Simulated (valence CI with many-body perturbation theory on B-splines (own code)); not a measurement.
The numbers below are computed, except where a source is named.
Ts⁸⁶⁺: magnetic and hyperfine properties of the levels

Method: relativistic CI+MBPT: three valence electrons over a frozen Dirac-Fock core [Ar] 3d10, radial functions for each j: 11 s, 11 p, 9 d, 7 f, 5 g, 2 h, 1 i, with the one-electron correlation potential Σ1 (screened to all orders), the two-electron term Σ2, the three-electron term Σ3, Breit, model QED; selected single and double excitations, second order for the rest (own B-spline code, finite nucleus).

The last digits are not significant, and no measured levels were compared; by estimate large intervals hold to a few tenths of a per cent, small ones and those within an open d or f shell to about a per cent. The list stops below the first excitations out of the core. The start configuration was taken from a lighter ion of the sequence.

A/g_I is the dipole constant over the nuclear g factor μ/I (μ in nuclear magnetons, uniformly magnetised nucleus), B/Q the quadrupole constant per barn. Both hold the static response of the core; the bare values leave it out. Large factors of s and p1/2 electrons are usually good to 5 to 10 %; those of open d and f shells near neutrality can be off by tens of per cent, and small factors of p3/2, d and f electrons come from cancelling terms and can be off by a factor of two or in sign, in half-filled shells by more. B is blank for J = 1/2, where it vanishes, and for nearly pure S terms. Energies count from the lowest level.

Levels are named by their leading jj configuration (3d3/2^4 stands for four electrons in 3d with j = 3/2), which in mixed levels can hold well under half, so a name can repeat and another be missing. Letters in brackets count levels of one name in rising energy.

```csv
Level,E (eV),g,A/g_I (MHz),A/g_I bare,B/Q (MHz/b),B/Q bare
(4s^2 4p1/2) J=1/2,0.0,0.640,1.47e+07,1.44e+07,,
(4s 4p1/2^2) J=1/2,221.3,2.007,3.08e+07,3.00e+07,,
(4s^2 4p3/2) J=3/2,1261.1,1.317,362000,347000,914000,895000
(4s 4p1/2 4p3/2) J=3/2 [a],1453.7,1.601,5030000,4900000,759000,743000
(4s 4p1/2 4p3/2) J=5/2,1471.0,1.318,9310000,9090000,840000,823000
(4s 4p1/2 4p3/2) J=3/2 [b],1491.2,1.022,1730000,1690000,395000,387000
(4s 4p1/2 4p3/2) J=1/2,1494.4,1.308,-1.45e+07,-1.42e+07,,
(4s^2 4d3/2) J=3/2,1590.2,0.791,162000,163000,183000,180000
(4p1/2^2 4p3/2) J=3/2,1712.2,1.304,497000,473000,866000,848000
(4s 4p1/2 4d3/2) J=3/2 [a],1766.2,0.514,-1780000,-1740000,165000,163000
(4s 4p1/2 4d3/2) J=5/2,1783.6,1.001,9210000,8990000,139000,138000
(4s^2 4d5/2) J=5/2,1801.4,1.186,98000,98000,158000,154000
(4s 4p1/2 4d3/2) J=1/2,1808.2,0.425,-1.49e+07,-1.45e+07,,
(4s 4p1/2 4d3/2) J=3/2 [b],1813.4,1.218,7980000,7790000,110000,109000
(4s 4p1/2 4d5/2) J=5/2 [a],1995.6,1.345,2300000,2250000,150000,145000
(4s 4p1/2 4d5/2) J=7/2,2010.2,1.222,6510000,6360000,91600,88400
(4p1/2^2 4d3/2) J=3/2,2019.2,0.780,188000,183000,176000,174000
(4s 4p1/2 4d5/2) J=5/2 [b],2020.7,1.034,463000,457000,146000,142000
(4s 4p1/2 4d5/2) J=3/2,2023.2,1.122,-8910000,-8690000,80600,78200
(4s^2 4f5/2) J=5/2,2126.0,0.843,29300,36200,54500,48200
(4s^2 4f7/2) J=7/2,2196.4,1.130,74100,75000,60000,48800
(4p1/2^2 4d5/2) J=5/2,2246.6,1.182,-20400,-13800,133000,129000
(4s 4p1/2 4f5/2) J=5/2 [a],2316.9,0.690,-1490000,-1450000,51200,45100
(4s 4p1/2 4f5/2) J=7/2,2332.3,0.982,6490000,6340000,2280,-2890
(4s 4p1/2 4f5/2) J=5/2 [b],2341.6,1.057,4080000,3980000,74900,69700
(4s 4p1/2 4f5/2) J=3/2,2342.1,0.650,-9040000,-8820000,10100,7030
(4s 4p1/2 4f7/2) J=7/2 [a],2391.3,1.219,1200000,1170000,48100,37100
(4s 4p1/2 4f7/2) J=9/2,2406.8,1.171,5080000,4960000,-12700,-22500
(4s 4p1/2 4f7/2) J=7/2 [b],2411.5,1.046,339000,336000,90200,79800
(4s 4p1/2 4f7/2) J=5/2,2414.4,1.068,-6300000,-6150000,16500,8620
(4p1/2^2 4f5/2) J=5/2,2567.0,0.841,47800,49900,26900,21100
(4p1/2^2 4f7/2) J=7/2,2641.9,1.129,17500,24100,21300,10700
(4s 4p3/2^2) J=5/2,2723.8,1.444,6470000,6310000,81400,79800
(4s 4p3/2^2) J=1/2,2754.8,1.962,3.09e+07,3.01e+07,,
(4s 4p3/2^2) J=3/2,2759.5,1.186,-5710000,-5590000,-63500,-62400
(4p1/2 4p3/2^2) J=3/2,2963.0,1.447,-2370000,-2330000,18200,17900
(4p1/2 4p3/2^2) J=5/2,2965.7,1.179,3390000,3300000,14900,14700
(4p1/2 4p3/2^2) J=1/2,2981.3,0.648,1.48e+07,1.45e+07,,
(4s 4p3/2 4d3/2) J=3/2 [a],3044.3,1.253,2740000,2660000,9390,8370
(4s 4p3/2 4d3/2) J=1/2 [a],3045.0,2.174,1.38e+07,1.35e+07,,
```

The run behind this took 78 s (wall time) on one thread of Intel Xeon 6975P-C (Granite Rapids). The host was shared with other jobs, which can slow a run.
